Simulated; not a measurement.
Consider the cleavage of the Ge–Si bond: `[CH3][Ge]([F])([SiH3])[Cl]` + NH₃ → `[CH3][Ge]([NH2])([F])[Cl]` + SiH₄.

Computed with an electronic-structure code on PBE0-D4/def2-TZVP structures; ΔE is electronic, products minus reactants. CBS: MP2 limit from def2 TZ/QZ plus the TZ coupled-cluster correction, frozen cores. This one scheme is used for every species. DFT in def2-TZVPP. B3LYP here is the variant with VWN-RPA as its local correlation; programs differ in this. HSE06 is defined as in plane-wave codes. For Ge outer-core shells are correlated without core-valence functions, which leaves a few kJ/mol of doubt a bond. Scalar relativity is left out up to krypton. One conformer a species, not always the lowest.

| level | ΔE (kcal/mol) | difference from CCSD(T)/CBS |
| --- | --- | --- |
| revPBE-D4 | 0.9 | 2.6 |
| BLYP-D4 | 0.0 | 1.7 |
| B97M-V | -1.3 | 0.4 |
| r2SCANh-D4 | -1.4 | 0.3 |
| r2SCAN0-D4 | -1.7 | 0.0 |
| BHLYP-D4 | -2.3 | -0.6 |
| ωB97X-V | -2.4 | -0.7 |
| ωB97M-V | -2.3 | -0.6 |
| B3LYP | -1.4 | 0.3 |
| HSE06 | 0.0 | 1.7 |
| MP2/def2-SVP | -6.8 | -5.1 |
| HF/def2-TZVPP | -6.2 | -4.5 |
| MP2/def2-TZVPP | -3.9 | -2.2 |
| SCS-MP2/def2-TZVPP | -4.6 | -2.9 |
| HF/def2-QZVPP | -6.2 | -4.5 |
| SCS-MP2/def2-QZVPP | -3.8 | -2.1 |
| CCSD(T)/CBS | -1.7 | 0 |

(1) What do rigid-rotor, harmonic-oscillator terms from PBE0-D4/def2-TZVP frequencies (298.15 K, 1 bar) make of the CCSD(T)/CBS value? (An estimate is asked.)

Largest T1 diagnostic among the species: 0.011.

Answers

(1) Computed: ΔZPE = -1.4 kcal/mol, ΔH = -3.7 kcal/mol, ΔS = -14 J/(mol·K), ΔG = -2.7 kcal/mol.

In def2-TZVPP, CCSD(T) changes the Hartree–Fock value by +3.0 kcal/mol (the triples alone add +0.3 kcal/mol) and MP2 changes it by +2.3 kcal/mol. From BLYP to BHLYP (50 % exact exchange), in def2-TZVPP and without D4, ΔE moves by −2.9 kcal/mol. At CCSD(T), def2-SVP lies −3.9 kcal/mol from the extrapolated value and def2-TZVPP −1.5 kcal/mol.

CCSD(T)/CBS has its own doubt, a few kJ/mol and more with outer-core shells, so smaller differences from it don't rank the levels.

Wall times of runs on species here (4 to 11 atoms): BLYP-D4/def2-TZVPP single point (4 runs), 0.46 to 4.1 s each on 2 to 4 threads, plus one NVIDIA H100 GPU for one of the runs; PBE0-D4/def2-TZVP vibrational analysis (4 runs), 7.5 s to 5 min each on 2 to 4 threads, plus one NVIDIA H100 GPU for one of the runs. The processor was AMD EPYC 7R13 (where recorded). Some hosts and some GPUs were shared with other jobs. The program was a development build.
